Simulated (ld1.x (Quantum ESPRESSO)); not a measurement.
Building the PAW potential for H (Z = 1) (PBEsol, scalar-relativistic).

hydrogen (H), PAW, made with ld1.x (Quantum ESPRESSO) 7.5 (PBEsol, scalar-relativistic). Core none, reference 1s1. Waves: 1s (bound): rcut 1.25, rcutus 1.30 bohr; 1s channel at 1 Ry: rcut 1.25, rcutus 1.30 bohr; 2p channel at 0.5 Ry: rcut 0.85, rcutus 1.05 bohr; 2p channel at 2.9 Ry: rcut 0.85, rcutus 1.05 bohr. Local part: all-electron potential smoothed inside 1.15 bohr (lloc = -2). Core correction: none. Augmentation charge: PSQ, radius 0.75 bohr.

All-electron outer shells of the reference configuration (PBEsol, scalar-relativistic, ld1.x):

| shell | level (eV) | outermost node (bohr) | outermost maximum (bohr) |
| --- | --- | --- | --- |
| 1s | -6.33 | – | 1.05 |

Question: Does the generator finish with these settings?

Answer: Yes, a potential is produced and its reference levels are reproduced.

Question: Estimate the cutoffs (Ry, on a coarse ladder) from which the occupation-weighted sum of valence levels, in a spherical-Bessel basis at the reference potential, stays within 10 and 1 mRy of its value at 400 Ry.

Answer: 15 Ry and 21 Ry.

Question: Does the potential have ghost states?

Answer: No extra level below or beside the all-electron valence levels (s, p, d, f tested).

Question: Is the overlap operator S = 1 + Σ q|β⟩⟨β| positive definite (Bessel basis up to 400 Ry)?

Answer: Yes: its lowest eigenvalue is 0.98 (s channel).

Run time: the calculation behind this took 0.42 s (wall time) on one thread (processor not recorded).
